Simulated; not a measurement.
The geometry has C3v symmetry (within 0.05 Å) and had no frequency check at the DFT level, so a distortion to lower symmetry isn't ruled out.

Z-matrix (Å, degrees):
```
Ge
O 1 1.7721
O 1 1.7721 2 106.71
O 1 1.7721 2 106.71 3 -113.80
Ge 4 1.7843 1 115.70 2 56.90
O 5 1.7789 4 105.35 1 55.71
Ge 6 1.7789 5 117.21 4 -56.11
O 7 1.7789 6 105.64 5 -55.10
Ge 8 1.7789 7 117.21 6 55.10
O 9 1.7789 8 105.64 7 -55.10
H 9 1.5159 10 113.35 5 179.80
H 7 1.5159 8 113.35 9 179.80
H 5 1.5159 6 113.35 7 179.80
C 1 1.9817 2 112.11 9 -180.00
F 14 1.3317 1 110.64 2 60.29
F 14 1.3317 15 108.28 1 121.41
F 14 1.3317 15 108.28 16 117.18
```
Charge 0, multiplicity 1.

Q: Predict the dipole moment, LUMO, HOMO–LUMO gap, HOMO and total energy from CAM-B3LYP-D3(BJ)/def2-SVP // PBE0-D3(BJ)/def2-SVP run with an electronic-structure code.

A: 
- dipole moment = 2.12 D
- LUMO = 0.60 eV
- HOMO–LUMO gap = 11.15 eV
- HOMO = -10.55 eV
- total energy = -247562.27 eV
